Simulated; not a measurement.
Results of a calculation; reference values are marked as such.
U II, configuration [Rn] 5f3 7s2 (the NIST ground configuration). Code: a radial shooting solver on a logarithmic mesh with Libxc functionals. Model: Dirac Kohn-Sham, BLYP, spin-unpolarised, spherical densities, point nucleus; open shells fill j = l - 1/2 first.

Normalised radial functions P(r) = r R(r) (large component), r in bohr:

r,5d5/2,5f5/2,5f7/2
0.001661,0.0001,0.0000,0.0000
0.002269,0.0002,0.0000,0.0000
0.003125,0.0004,0.0000,0.0000
0.004269,0.0009,0.0000,0.0000
0.00588,0.0022,0.0000,0.0000
0.008032,0.0051,0.0001,0.0000
0.01106,0.0119,0.0002,0.0001
0.01523,0.0269,0.0006,0.0005
0.02081,0.0566,0.0017,0.0014
0.02866,0.1143,0.0049,0.0042
0.03915,0.2082,0.0130,0.0115
0.05392,0.3398,0.0335,0.0303
0.07425,0.4593,0.0785,0.0725
0.1014,0.4518,0.1601,0.1502
0.1397,0.1831,0.2829,0.2694
0.1908,-0.3048,0.3992,0.3860
0.2628,-0.6738,0.4139,0.4083
0.3619,-0.4288,0.2162,0.2256
0.4945,0.3813,-0.1756,-0.1515
0.6809,1.1183,-0.6138,-0.5841
0.9303,1.1634,-0.8584,-0.8367
1.281,0.6900,-0.8355,-0.8300
1.75,0.2502,-0.6339,-0.6426
2.41,0.0494,-0.3837,-0.3996
3.319,0.0047,-0.1873,-0.2023
4.535,0.0002,-0.0724,-0.0822
6.245,0.0000,-0.0189,-0.0230
8.531,0.0000,-0.0030,-0.0040
11.75,0.0000,-0.0002,-0.0003

5d5/2: eigenvalue -101.98 eV, 2 radial nodes at r = 0.159, 0.433 bohr, <r> = 0.897 bohr, 90 % of the charge inside 1.31 bohr. 5f5/2: eigenvalue -10.566 eV, 1 radial node at r = 0.436 bohr, <r> = 1.45 bohr, 90 % of the charge inside 2.37 bohr. 5f7/2 (empty): eigenvalue -9.728 eV, 1 radial node at r = 0.442 bohr, <r> = 1.50 bohr, 90 % of the charge inside 2.45 bohr.

Time and hardware: the calculation behind this took 0.28 s (wall time) on one thread (processor not recorded).
